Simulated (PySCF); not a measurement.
## Excitation energy of At(2+) by level of theory

At(2+) [Xe] 4f14 5d10 6s2 6p3 (4S) → At(2+) [Xe] 4f14 5d10 6s1 6p4 (4P), as a difference of total energies. All numbers are calculated (PySCF 2.14, scalar relativity by spin-free X2C-1e, in aug-cc-pVQZ-DK3 (10s9p7d4f2g, 118 functions)). The calculations carry no spin-orbit coupling.

| method | excitation energy (eV) |
| --- | --- |
| UHF | 13.631 |
| B3LYP | 14.018 |
| TPSSh | 13.922 |

Spin-orbit coupling is strong in these open shells (close to jj coupling). The scalar numbers leave it out and a first-order estimate fails, so it can dominate the gap to the real levels.
